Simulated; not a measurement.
Computed with an electronic-structure code on PBE0-D4/def2-TZVP structures; ΔE is electronic, products minus reactants. CBS: MP2 limit from def2 TZ/QZ plus the TZ coupled-cluster correction, frozen cores. For Se outer-core shells are correlated without core-valence functions, which leaves a few kJ/mol of doubt a bond. Scalar relativity is left out up to krypton. One conformer a species, not always the lowest.

Reaction (redistribution): `OC(=S)[SeH]` + `BCC#C` → `C#C[SeH]` + `BCC(O)=S`

`OC(=S)[SeH]`:

```xyz
6

O     0.464   -0.226    0.939
C    -0.402    0.184    0.019
S    -1.851    0.845    0.332
Se    0.223   -0.078   -1.743
H     0.057   -0.051    1.802
H     1.510   -0.674   -1.349
```

`BCC#C`:

```xyz
9

B     0.116    0.555   -1.408
C     0.448    0.462    0.116
C    -0.240   -0.541    0.902
C    -0.820   -1.378    1.537
H     0.691    1.383   -2.053
H    -0.680   -0.162   -1.933
H     0.282    1.465    0.539
H     1.539    0.337    0.199
H    -1.334   -2.120    2.101
```

`C#C[SeH]`:

Cartesian coordinates in Å:
```
C 0.137 0.143 1.290
C -0.121 0.182 0.115
Se -0.597 0.358 -1.636
H 0.371 0.100 2.328
H 0.209 -0.783 -2.098
```

`BCC(O)=S`:

Cartesian coordinates in Å:
```
B -0.027 0.966 1.015
C -0.663 0.087 -0.093
C 0.234 -0.638 -1.055
O 1.327 -1.179 -0.519
S -0.080 -0.782 -2.638
H 1.085 0.752 1.419
H -0.665 1.822 1.547
H -1.489 0.553 -0.628
H -1.137 -0.689 0.549
H 1.415 -0.892 0.402
```

| species | MP2/def2-QZVPP energy (Eh) |
| --- | --- |
| `OC(=S)[SeH]` | -2912.56427 |
| `BCC#C` | -141.77923 |
| `C#C[SeH]` | -2477.63970 |
| `BCC(O)=S` | -576.69104 |

Problem. Work out ΔE.

Solution. ΔE = (-2477.63970) + (-576.69104) − (-2912.56427) − (-141.77923) = 0.01276 Eh = +0.35 eV. CCSD(T)/CBS gives +0.31 eV.

Largest T1 diagnostic among the species: 0.016.

Wall-clock times of runs on species here (5 to 10 atoms): MP2/def2-QZVPP single point (4 runs), 8 to 21 s each on 2 to 4 threads; PBE0-D4/def2-TZVP relaxation (4 runs), 9 to 34 s each on 2 to 4 threads; PBE0-D4/def2-TZVP vibrational analysis (3 runs), 39 s to 1.8 min each on 2 threads. They ran on various AMD EPYC, Arm Neoverse and Intel Xeon processors. The hosts were shared with other jobs. The program was a development build.
